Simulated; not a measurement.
Results of a calculation; reference values are marked as such.
Am79+, configuration [Ne] 3s2 3p4. Code: a radial shooting solver on a logarithmic mesh with Libxc functionals. Model: scalar-relativistic Kohn-Sham, PBE, spin-unpolarised, spherical densities, point nucleus.

Unscreened Slater integrals over Kohn-Sham orbitals (hartree).

| integral | value |
|---|---|
| F0(3p,3p) | 6.6773 |
| F2(3p,3p) | 3.3131 |
| F0(3p,3s) | 6.7173 |
| G1(3p,3s) | 4.3650 |
| F0(3p,2p) | 8.8498 |
| F2(3p,2p) | 2.3047 |
| G0(3p,2p) | 0.93853 |
| G2(3p,2p) | 1.0391 |
| F0(3p,2s) | 8.6969 |
| G1(3p,2s) | 0.75207 |
| F0(3s,3s) | 6.7752 |
| F0(3s,2p) | 8.8259 |
| G1(3s,2p) | 0.95200 |
| F0(3s,2s) | 8.7424 |
| G0(3s,2s) | 0.77741 |
| F0(2p,2p) | 17.979 |
| F2(2p,2p) | 8.4384 |
| F0(2p,2s) | 17.213 |
| G1(2p,2s) | 10.063 |
| F0(2s,2s) | 16.785 |

Derived for the open shells (J is the average intra-shell exchange parameter used in DFT+U). 3p: J = F2/5 = 0.6626 hartree.

Run time: the run behind this took 0.1 s (wall time) on one thread (processor not recorded).
